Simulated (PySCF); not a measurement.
## C4H4Cl3: g tensor and hyperfine couplings

Compound: C4H4Cl3 (doublet state).
Z-matrix (Å and degrees, GFN2-xTB geometry), rows numbered from 1:
```
Cl
C   1  1.7070
Cl  2  1.7067  1  116.27
C   2  1.4479  1  119.31  3  -154.69
Cl  4  1.8144  2  112.79  1    76.97
C   4  1.4977  2  121.59  1  -139.00
C   4  1.4977  2  121.60  1   -66.99
H   6  1.0790  4  117.30  7  -109.26
H   6  1.0784  4  117.60  7   108.34
H   7  1.0783  4  117.54  6  -108.37
H   7  1.0791  4  117.32  6   109.27
```

The hyperfine couplings belong to this conformer and change with its torsions.

Identity: `Cl[C](C1(CC1)Cl)Cl` [radical].

The calculation used UKS B3LYP, pcH-1 on C Cl H, non-relativistic, mean-field spin-orbit, GIAO in PySCF 2.14.0. The structure is a single GFN2-xTB conformer in the gas phase; no vibrational or solvent corrections. Couplings are sensitive to structure, and on GFN2-xTB geometries they can be far from those on DFT ones. No stability test was run, so a lower SCF solution isn't excluded.

```json
{
 "g1, g2, g3": "2.00152, 2.01232, 2.01567",
 "g_iso": "2.00984",
 "Form of g": "rhombic: the two nearest values differ by 24 % of g3 − g1",
 "⟨S²⟩": "0.7543 (exact 0.7500)",
 "α and β electrons": "40, 39",
 "HOMO–LUMO gap, α and β orbitals": "6.02, 4.89 eV"
}
```

Isotropic coupling and dipolar principal values T1 to T3, in G (MHz turned into gauss with g_iso; 10 G = 1 mT):

| atom | isotope | a_iso | of which spin–orbit | T1 | T2 | T3 | Mulliken spin population |
| --- | --- | --- | --- | --- | --- | --- | --- |
| Cl1 | 35Cl | 3.3 | 0.1 | -10.1 | -6.7 | 16.8 | 0.09 |
| C2 | 13C | 65.4 | 0.3 | -26.7 | -26.6 | 53.3 | 0.77 |
| Cl3 | 35Cl | 3.3 | 0.1 | -10.2 | -6.7 | 16.8 | 0.09 |
| C4 | 13C | 2.7 | 0.0 | -1.1 | -0.5 | 1.5 | -0.04 |
| Cl5 | 35Cl | 7.4 | 0.2 | -6.6 | -6.3 | 12.8 | 0.09 |
| C6 | 13C | 2.4 | 0.0 | -0.5 | -0.4 | 0.8 | 0.00 |
| C7 | 13C | 2.4 | 0.0 | -0.5 | -0.4 | 0.8 | 0.00 |
| H8 | 1H | 0.4 | 0.0 | -1.3 | -0.9 | 2.2 | 0.00 |
| H9 | 1H | 0.6 | 0.0 | -0.6 | -0.4 | 1.0 | 0.00 |
| H10 | 1H | 0.6 | 0.0 | -0.6 | -0.4 | 1.0 | 0.00 |
| H11 | 1H | 0.4 | 0.0 | -1.3 | -0.9 | 2.2 | 0.00 |

Largest spin populations (Mulliken): C2 (+0.77), Cl5 (+0.09), Cl3 (+0.09) and Cl1 (+0.09). C2 is the only atom above +0.15. The angles at C2 add up to 354.9°, so it is nearly planar.

Axes: g3 points within 15° of the C2–C4 bond.

Under fast tumbling the dipolar parts average out, and these isotropic splittings remain: 1 × 35Cl (Cl5, I = 3/2, 4 lines) with 0.74 mT, 2 × 35Cl (Cl1/Cl3, I = 3/2, 7 lines) with 0.33 mT, 2 × 1H (H9/H10, I = 1/2, 3 lines) with 0.06 mT and 2 × 1H (H8/H11, I = 1/2, 3 lines) with 0.04 mT.

Main isotope only: 35Cl (natural samples also hold 24 % 37Cl, magnetic too, which adds its own pattern).

The 13C coupling of C2 (183.9 MHz) shows only in satellite lines or after enrichment, since that isotope makes up about 1.07 % of natural carbon.

Timing: the PySCF run behind this (11 atoms in its input) took 58 s of wall time on one thread of Intel Xeon Platinum 8375C, with a peak memory of 0.96 GiB. The host was shared, so the time is rough.
